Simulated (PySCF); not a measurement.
Isomers of C6H12SSi2.

All values: CAM-B3LYP/def2-SVPD (PySCF) at PBE0-D3(BJ)/def2-SVP geometries, gas phase, one conformer each. Core orbitals are frozen in the response; Δα² is half the sum of the squared differences of the principal polarisabilities.

(1) Rank by mean static polarisability, highest first.
A. `[CH2:1]=[C:2]([CH3:3])[Si@@H:4]([C:5]#[C:6][SiH3:7])[S:8][CH3:9]` with C1–C2–Si4–C5 -4°, C2–Si4–S8–C9 -60°
B. `[CH:1]#[C:2][Si@@H:3]([S:4][SiH3:5])[CH:6]1[CH2:7][CH2:8][CH2:9]1` with C2–Si3–S4–Si5 -50°, C2–Si3–C6–C7 172°, Si3–C6–C7–C8 -99°, C6–C7–C8–C9 -16°, C7–C8–C9–C6 16°, Si3–C6–C9–C8 99°
C. `[CH2:1]=[C:2]([CH3:3])[CH2:4][C:5]#[C:6][SiH2:7][S:8][SiH3:9]` with C1–C2–C4–C5 121°, C6–Si7–S8–Si9 -49°
D. `[SiH3:1][CH2:2][CH2:3][SiH2:4][c:5]1[cH:6][cH:7][cH:8][s:9]1` with Si1–C2–C3–Si4 180°, C2–C3–Si4–C5 179°, C3–Si4–C5–C6 106°

(2) Rank by vertical ionisation energy (ΔSCF), highest first.
A. `[CH2:1]=[C:2]([CH3:3])[Si@@H:4]([C:5]#[C:6][SiH3:7])[S:8][CH3:9]` with C1–C2–Si4–C5 -4°, C2–Si4–S8–C9 -60°
B. `[CH:1]#[C:2][Si@@H:3]([S:4][SiH3:5])[CH:6]1[CH2:7][CH2:8][CH2:9]1` with C2–Si3–S4–Si5 -50°, C2–Si3–C6–C7 172°, Si3–C6–C7–C8 -99°, C6–C7–C8–C9 -16°, C7–C8–C9–C6 16°, Si3–C6–C9–C8 99°
C. `[CH3:1][CH2:2][Si@H:3]([SiH3:4])[c:5]1[cH:6][cH:7][cH:8][s:9]1` with C1–C2–Si3–Si4 177°, C2–Si3–C5–C6 -137°
D. `[SiH3:1][CH2:2][CH2:3][SiH2:4][c:5]1[cH:6][cH:7][cH:8][s:9]1` with Si1–C2–C3–Si4 180°, C2–C3–Si4–C5 179°, C3–Si4–C5–C6 106°

(3) Rank by HOMO energy, lowest first.
A. `[SiH3:1][CH2:2][CH2:3][SiH2:4][c:5]1[cH:6][cH:7][cH:8][s:9]1` with Si1–C2–C3–Si4 180°, C2–C3–Si4–C5 179°, C3–Si4–C5–C6 106°
B. `[CH:1]#[C:2][Si@@H:3]([S:4][SiH3:5])[CH:6]1[CH2:7][CH2:8][CH2:9]1` with C2–Si3–S4–Si5 -50°, C2–Si3–C6–C7 172°, Si3–C6–C7–C8 -99°, C6–C7–C8–C9 -16°, C7–C8–C9–C6 16°, Si3–C6–C9–C8 99°
C. `[CH3:1][CH2:2][Si@H:3]([SiH3:4])[c:5]1[cH:6][cH:7][cH:8][s:9]1` with C1–C2–Si3–Si4 177°, C2–Si3–C5–C6 -137°

Results:

(1) A (21.93 Å³), C (21.57 Å³), D (21.34 Å³), B (20.78 Å³).

(2) B (9.19 eV), A (8.84 eV), D (8.70 eV), C (8.49 eV).

(3) B (-8.57 eV), A (-8.15 eV), C (-7.98 eV).

All values together:

| SMILES | μ (D) | HOMO (eV) | LUMO (eV) | α (Å³) | Δα (Å³) | ΔSCF removal energy (eV) |
| --- | --- | --- | --- | --- | --- | --- |
| [SiH3]CC[SiH2]c1cccs1 | 0.95 | -8.15 | 0.23 | 21.34 | 8.98 | 8.70 |
| CC[Si@H]([SiH3])c1cccs1 | 0.92 | -7.98 | 0.21 | 21.55 | 5.44 | 8.49 |
| C#C[Si@@H](S[SiH3])C1CCC1 | 1.48 | -8.57 | 0.47 | 20.78 | 6.93 | 9.19 |
| C=C(C)CC#C[SiH2]S[SiH3] | 2.25 | -8.57 | 0.33 | 21.57 | 7.09 | 9.21 |
| C=C(C)[Si@@H](C#C[SiH3])SC | 1.85 | -8.20 | 0.13 | 21.93 | 7.78 | 8.84 |

Conformers: `[SiH3:1][CH2:2][CH2:3][SiH2:4][c:5]1[cH:6][cH:7][cH:8][s:9]1` with Si1–C2–C3–Si4 180°, C2–C3–Si4–C5 179°, C3–Si4–C5–C6 106°; `[CH3:1][CH2:2][Si@H:3]([SiH3:4])[c:5]1[cH:6][cH:7][cH:8][s:9]1` with C1–C2–Si3–Si4 177°, C2–Si3–C5–C6 -137°; `[CH:1]#[C:2][Si@@H:3]([S:4][SiH3:5])[CH:6]1[CH2:7][CH2:8][CH2:9]1` with C2–Si3–S4–Si5 -50°, C2–Si3–C6–C7 172°, Si3–C6–C7–C8 -99°, C6–C7–C8–C9 -16°, C7–C8–C9–C6 16°, Si3–C6–C9–C8 99°; `[CH2:1]=[C:2]([CH3:3])[CH2:4][C:5]#[C:6][SiH2:7][S:8][SiH3:9]` with C1–C2–C4–C5 121°, C6–Si7–S8–Si9 -49°; `[CH2:1]=[C:2]([CH3:3])[Si@@H:4]([C:5]#[C:6][SiH3:7])[S:8][CH3:9]` with C1–C2–Si4–C5 -4°, C2–Si4–S8–C9 -60°.

Q: By how much does the ΔSCF value exceed −ε(HOMO) over the species that have both?

A: By 0.51 to 0.64 eV, 0.59 eV on average, over 5 species.

Timing: 5 timed runs behind this (TDDFT CAM-B3LYP/def2-SVPD; inputs of 21 atoms) took 6.9 to 22 min of wall time each (median 11 min), on one thread of Arm Neoverse N1 or Arm Neoverse V2. The hosts were shared with other jobs.
